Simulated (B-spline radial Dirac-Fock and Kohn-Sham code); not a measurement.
## 5p1/2 photoionisation of Th⁴⁺ near threshold

System: thorium as Th⁴⁺, configuration [Xe] 4f14 5d10 6s2 6p6. The computed 5p1/2 threshold is 279.4 eV; without correlation, outer thresholds are uncertain by 1 to 2 eV.

Calculated with a radial finite-basis atomic code, using independent-particle photoionisation in a Dirac-Hartree-Slater potential with a Latter tail, all multipoles, thresholds from Dirac-Fock ΔSCF. Interchannel coupling and autoionising resonances are not included, so magnitudes near threshold are approximate.

```
kinetic energy (eV)  σ (Mb)      β
                1.5   0.105   1.32
                1.9   0.105   1.30
                2.3   0.104   1.29
                2.9   0.103   1.28
                3.7   0.102   1.26
                4.6   0.101   1.24
                5.7  0.0999   1.21
                7.2  0.0982   1.18
                9.0  0.0961   1.14
               11.2  0.0937   1.09
               14.0  0.0908   1.04
               17.5  0.0875   0.98
               21.9  0.0834   0.90
               27.4  0.0787   0.81
               34.2  0.0734   0.71
               42.8  0.0676   0.59
               53.5  0.0615   0.46
               66.9  0.0551   0.32
               83.7  0.0490   0.18
              104.7  0.0433   0.06
              130.9  0.0380  -0.03
              163.6  0.0331  -0.07
              204.6  0.0289  -0.03
              255.8  0.0255   0.08
              319.9  0.0226   0.26
              400.0  0.0199   0.48
```

The cross section shows no minimum in this range. It is largest at the lowest energy, 0.105 Mb. β ranges from -0.07 (at 163.6 eV) to 1.32.
